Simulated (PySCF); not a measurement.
**Ionisation energy of At²⁺ by level of theory**

At²⁺ [Xe] 4f14 5d10 6s2 6p3 (4S) → At³⁺ [Xe] 4f14 5d10 6s2 6p2 (3P), as a difference of total energies. Computed with PySCF 2.14 in aug-cc-pVQZ-PP with one added diffuse shell each of s, p, d, f, g type with ECP60MDF (8s8p6d4f3g, 117 functions), with a scalar-relativistic core potential. Correlated levels: valence: 5s2 5p6 5d10 frozen. The calculations carry no spin-orbit coupling.

```
           method  ionisation energy (eV)  difference from reference (eV)
              UHF                  28.231                          +1.651
              LDA                  28.842                          +2.262
              PBE                  28.619                          +2.039
             PBE0                  28.737                          +2.157
           r2SCAN                  28.879                          +2.299
          r2SCANh                  28.905                          +2.325
            TPSSh                  28.640                          +2.060
           M06-2X                  28.897                          +2.317
    MP2 (valence)                  28.637                          +2.057
SCS-MP2 (valence)                  28.523                          +1.943
```

Reference: 26.58 ± 0.05 eV (semi-empirical (NIST evaluation); NIST Atomic Spectra Database, ionization energies).

Spin-orbit coupling is strong in these open shells (close to jj coupling). The scalar numbers leave it out and a first-order estimate fails, so it can dominate the gap to the real levels.

Errors of the correlated levels include the incompleteness of this basis and the frozen core.
